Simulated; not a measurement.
Values are calculated unless marked as measured or tabulated.
The thorium ion Th72+, configuration [Ar]. Level of theory: scalar-relativistic Kohn-Sham, PBE, spin-polarised, spherical densities, finite nucleus; Fermi nuclear charge, rms radius 5.7848 fm (a radial shooting solver on a logarithmic mesh with Libxc functionals).

Normalised radial functions P(r) = r R(r), r in bohr:

```
   r/bohr * 2p (the largest magnitude, 4.14, reaches the edge; | marks zero)
 0.001802 |*
 0.002501 | *
 0.003444 |  *
 0.004743 |     *
 0.006531 |        *
 0.008995 |              *
  0.01249 |                     *
   0.0172 |                               *
  0.02368 |                                          *
  0.03261 |                                                   *
  0.04491 |                                                      *
  0.06185 |                                               *
  0.08585 |                              *
   0.1182 |             *
   0.1628 |   *
   0.2242 |*
   0.3088 *
   0.4286 *
```

2p: eigenvalue -23064 eV, 0 radial nodes, <r> = 0.0543 bohr, 90 % of the charge inside 0.0886 bohr.

Time and hardware: the run behind this took 0.13 s (wall time) on one thread (processor not recorded).
